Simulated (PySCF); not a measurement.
H$_{5}$GaOSi, singlet, at a GFN2-xTB geometry (such geometries of metal compounds can be far from the true shape).

Input for PySCF:
```python
from pyscf import gto, scf, dft, tdscf

mol = gto.Mole()
mol.atom = '''
    Ga   -0.187646    0.213614    1.189501
    H    -1.597964    0.694745    1.605508
    H     1.008287   -0.019575    2.142998
    O     0.074018   -0.091166   -0.490519
    Si    0.330367   -0.373704   -2.086782
    H     1.101518    0.765573   -2.589745
    H    -0.987342   -0.470237   -2.717900
    H     1.075243   -1.631369   -2.176304
'''
mol.basis = '6-31g'
mol.charge = 0
mol.spin = 0
mol.verbose = 4
mol.build()

mf = dft.RKS(mol)
mf.xc = 'lc_wpbe'
mf.kernel()
td = mf.TDA()
td.nstates = 5
td.kernel()
td.analyze()
```

Problem. What is the computed lowest excitation energy found (LC-WPBE/6-31G, TDA (PySCF))?

Solution. 5.54 eV

Problem. Predict the total energy from LC-WPBE/6-31G, TDA.

Solution. -4583.571519 Ry

Problem. What HOMO-LUMO gap does LC-WPBE/6-31G, TDA give?

Solution. 11.19 eV

Problem. Predict the dipole moment from LC-WPBE/6-31G, TDA.

Solution. 0.14 D

Problem. Predict the excitation energies found from LC-WPBE/6-31G, TDA.

Solution. 5.54, 7.09, 7.28, 7.42, 7.67 eV

Problem. Give the number of basis functions at the level LC-WPBE/6-31G, TDA.

Solution. 59
